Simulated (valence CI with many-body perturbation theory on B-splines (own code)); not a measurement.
# Which ion has this spectrum?

A relativistic CI+MBPT calculation for an atom or ion with 51 electrons gives these levels (cm⁻¹):

```csv
J,Parity,E,g
5/2,odd,0,0.79
7/2,odd,305554,0.99
5/2,odd,319688,0.91
3/2,odd,328528,0.83
1/2,odd,350305,0.02
15/2,odd,353205,0.98
9/2,odd,367868,1.00
11/2,odd,380834,0.99
13/2,odd,387578,0.98
7/2,odd,410876,1.03
9/2,odd,437220,1.03
5/2,odd,454975,1.19
11/2,odd,470376,1.06
3/2,odd,477426,1.43
```

The energies are calculated, and their last digits are not significant.

**Question.** Which is it?
A. Nh62+
B. Ds59+
C. Mc64+
D. Cn61+

**Answer.** D. Cn61+, ground level (4f5/2^5) J=5/2.

The calculation behind this needed 4.9 min (wall time) on one thread of Intel Xeon at 2.3 GHz. The host was shared with other jobs, which can slow a run.
